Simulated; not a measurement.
`[SiH3][N]([SiH3])[Cu]` + HI → `[Cu][I]` + `[SiH3]N[SiH3]` at 400 K and 1 bar (ligand exchange at a Cu–N bond).

Computed with an electronic-structure code on PBE0-D4/def2-TZVP structures; ΔE is electronic, products minus reactants. CCSD(T)/CBS adds triple-zeta CCSD(T) − MP2 to the extrapolated MP2 energy (def2 sets, frozen cores). This one scheme is used for every species. def2 core potentials past Kr. For I outer-core shells are correlated without core-valence functions, which leaves a few kJ/mol of doubt a bond. Scalar relativity is left out up to krypton.

```
                species  CCSD(T)/CBS energy (Eh)  H − E (kJ/mol)  S (J/(mol·K))
`[SiH3][N]([SiH3])[Cu]`              -2275.98935           180.7          410.9
                     HI               -298.03592            25.7          215.0
              `[Cu][I]`              -1936.97972            15.2          266.9
        `[SiH3]N[SiH3]`               -637.10515           203.4          366.7
```

H − E and S are ideal-gas, rigid-rotor, harmonic terms from PBE0-D4/def2-TZVP. 1 Eh = 2625.50 kJ/mol, R = 8.31446 J/(mol·K).

Problem. By hand: ΔE, ΔH, ΔS and ΔG.

Solution. ΔE = (-1936.97972) + (-637.10515) − (-2275.98935) − (-298.03592) = -0.05960 Eh = -156.5 kJ/mol. Δ(H − E) = 15.2 + 203.4 − 180.7 − 25.7 = 12.2, so ΔH = -144.3 kJ/mol. ΔS = 266.9 + 366.7 − 410.9 − 215.0 = 7.7 J/(mol·K). ΔG = -144.3 − 400 × (7.7)/1000 = -147.4 kJ/mol.

Problem. By hand: the equilibrium constant, and the temperature at which ΔG would vanish if ΔH and ΔS stayed fixed.

Solution. log₁₀ K = −ΔG/(RT ln 10) = 19.2. ΔH and −TΔS have one sign here, so there is no such temperature.

The number of gas molecules stays the same, so ΔS is small and ΔH decides. A doubt of 5 kJ/mol in ΔE shifts log₁₀ K by 0.7 here. Modes under 60 cm⁻¹, often nearly free rotors, make the harmonic entropy too high. These are equilibria of isolated gas molecules and say nothing of rates. Largest T1 diagnostic: 0.026 (customary marks: 0.02 for closed shells, 0.045 for open ones).

Wall-clock times of runs on species here (2 to 10 atoms): PBE0-D4/def2-TZVP relaxation (4 runs), 2 to 63 s each; PBE0-D4/def2-TZVP vibrational analysis (4 runs), 3.6 s to 2.8 min each. They ran on 2 to 4 threads of AMD EPYC 7R13 or Arm Neoverse V2 (where recorded). Some hosts were shared with other jobs. The program was a development build.
